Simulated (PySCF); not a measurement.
C5H5F. Atoms are numbered in the order given.

```xyz
11

C     -0.1103    -2.6636     0.0000
C      0.3533    -1.4353     0.0000
C      0.8340    -0.1982     0.0000
C      0.0075     1.0073     0.0000
C      0.4632     2.2774     0.0000
F     -1.3201     0.7690     0.0000
H     -0.3179    -3.2015    -0.9421
H     -0.3179    -3.2015     0.9421
H      1.9266    -0.0383     0.0000
H     -0.2387     3.1219     0.0000
H      1.5430     2.4732     0.0000
```
Charge 0, spin multiplicity 1.

The structure is a stationary point at PBE-D3(BJ)/def2-SVP. This is a generated structure with no PubChem entry under its InChIKey; it may be hypothetical. Other conformers were not sampled.

The numbers are results of PySCF with ωB97X/def2-TZVP, not measurements.

Atomic charges (e):

| atom | Mulliken | IAO | meta-Löwdin |
|---|---|---|---|
| C1 | -0.20 | -0.34 | -0.28 |
| C2 | -0.10 | 0.06 | 0.05 |
| C3 | -0.21 | -0.22 | -0.19 |
| C4 | 0.30 | 0.32 | 0.32 |
| C5 | -0.36 | -0.38 | -0.33 |
| F6 | -0.20 | -0.28 | -0.27 |
| H7 | 0.16 | 0.17 | 0.14 |
| H8 | 0.16 | 0.17 | 0.14 |
| H9 | 0.15 | 0.17 | 0.14 |
| H10 | 0.15 | 0.17 | 0.14 |
| H11 | 0.14 | 0.16 | 0.13 |

Computed Mayer and Wiberg (Löwdin basis) orders of the bonds:
```json
[
 {"bond": "C1–C2", "Mayer": "1.91", "Wiberg": "2.19"},
 {"bond": "C2–C3", "Mayer": "1.90", "Wiberg": "1.96"},
 {"bond": "C3–C4", "Mayer": "1.07", "Wiberg": "1.24"},
 {"bond": "C4–C5", "Mayer": "1.81", "Wiberg": "2.04"},
 {"bond": "C4–F6", "Mayer": "1.08", "Wiberg": "1.69"},
 {"bond": "C1–H7", "Mayer": "0.94", "Wiberg": "0.87"},
 {"bond": "C1–H8", "Mayer": "0.94", "Wiberg": "0.87"},
 {"bond": "C3–H9", "Mayer": "0.89", "Wiberg": "0.80"},
 {"bond": "C5–H10", "Mayer": "0.97", "Wiberg": "0.89"},
 {"bond": "C5–H11", "Mayer": "0.96", "Wiberg": "0.88"}
]
```
